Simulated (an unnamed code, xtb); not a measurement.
One start relaxed at several levels (xtb for GFN2-xTB, else the unnamed code in def2-TZVP; the unnamed code runs restricted): Ge2H10Si2 (intended: SMILES [GeH3][SiH2][SiH2][GeH3]), torsions set: Ge1-Si2-Si3-Ge4 = 60 deg, H5-Ge1-Si2-Si3 = -60 deg, Si2-Si3-Ge4-H12 = 180 deg.

```xyz
14

Ge     1.9133    -0.5534    -1.1668
Si    -0.1952    -1.3804    -0.7012
Si    -0.9599    -0.4138     1.1587
Ge    -1.0640     1.8726     0.8304
H      1.8338     0.9810    -1.3700
H      2.8598    -0.8744     0.0179
H      2.4525    -1.2252    -2.4551
H     -0.1236    -2.8358    -0.5065
H     -1.0992    -1.0717    -1.8188
H     -0.0457    -0.7066     2.2724
H     -2.3012    -0.9306     1.4670
H     -1.5946     2.5502     2.1193
H      0.3506     2.4127     0.4991
H     -2.0267     2.1754    -0.3461
```
Charge 0, spin multiplicity 1.

Bonds are judged by distance (1.2 times the sum of covalent radii, 1.32 for bridging hydrogen, 1.5 where pieces are held stiffly; atoms across a flat four-ring of two O, N, S or halogen bridges, and doubly bridged s-block atoms, are not joined).

```csv
level,first stationary point,lowering from it (kcal/mol),final structure,point group,Ge–Si bonds (Å),Si–Si bonds (Å),Ge–H bonds (Å),lowest mode (cm⁻¹),"rough cost (core-s, shared machine)"
GFN2-xTB,very flat minimum (lowest mode 13 cm⁻¹; its symmetry is not resolved),0.0,same bonds,C2,2.341,2.328,1.501 to 1.502,13,-
PBE,minimum,0.0,same bonds,C2,2.394,2.348,1.548,23,400
PBE0,minimum,0.0,same bonds,C2,2.383,2.340,1.538,23,900
```

PBE: Another start of this set ends 0.21 kcal/mol lower at this level (same bonds; that end against this one: another conformation, Ge–Si–Si–Ge torsions 180° against 61°; C2h).
PBE0: Another start of this set ends 0.18 kcal/mol lower at this level (same bonds; that end against this one: another conformation, Ge–Si–Si–Ge torsions 180° against 61°; C2h).
